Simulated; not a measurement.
The numbers below are computed, except where a source is named.
The uranium ion U71+, 21 electrons, occupied as [Ar] 3d3.

Code: a radial shooting solver on a logarithmic mesh with Libxc functionals. Model: Dirac Kohn-Sham, BLYP, spin-unpolarised, spherical densities, finite nucleus; open shells fill j = l - 1/2 first; Fermi nuclear charge, rms radius 5.8571 fm.

Energy parts (hartree):
| part | energy |
|---|---|
| total | -22374.2417 |
| kinetic | 28420.1392 |
| electron-nucleus | -52978.5770 |
| Hartree | 2451.3844 |
| exchange-correlation | -267.1884 |

Orbitals (lengths in bohr, moments of r in powers of bohr):
| orbital | occ. | eigenvalue (hartree) | <r> | small-component weight |
|---|---|---|---|---|
| 1s1/2 | 2 | -4459.976 | 0.01366 | 1.27e-01 |
| 2s1/2 | 2 | -998.2101 | 0.05622 | 3.03e-02 |
| 2p1/2 | 2 | -972.4661 | 0.04549 | 3.04e-02 |
| 2p3/2 | 4 | -830.1295 | 0.05552 | 2.58e-02 |
| 3s1/2 | 2 | -383.0740 | 0.1406 | 1.14e-02 |
| 3p1/2 | 2 | -372.7203 | 0.1312 | 1.14e-02 |
| 3p3/2 | 4 | -335.9336 | 0.1469 | 1.01e-02 |
| 3d3/2 | 3 | -321.5479 | 0.1254 | 9.89e-03 |
| 3d5/2 | 0 | -313.6789 | 0.1300 | 9.58e-03 |
| 4s1/2 | 0 | -198.8157 | 0.2708 | 5.63e-03 |
| 4p1/2 | 0 | -194.2602 | 0.2634 | 5.58e-03 |
| 4p3/2 | 0 | -180.4908 | 0.2859 | 5.10e-03 |

The highest occupied level is 3d3/2 at -8749.8 eV. For comparison, the ionisation energy in NIST's Atomic Spectra Database is 8830 eV (theoretical). In exact Kohn-Sham theory the highest level is minus the ionisation energy; the functional's error, spin-orbit coupling or QED terms that a run lacks, the filling of open shells and the uncertainty of a tabulated value can all part the two. The density falls to 0.001 e/bohr^3 at r = 0.48 bohr.

Beside tabulated values, note that spin-unpolarised runs miss the spin-polarisation part of the exchange energy of open shells.

Timing: the calculation behind this needed 0.06 s on one thread (processor not recorded).
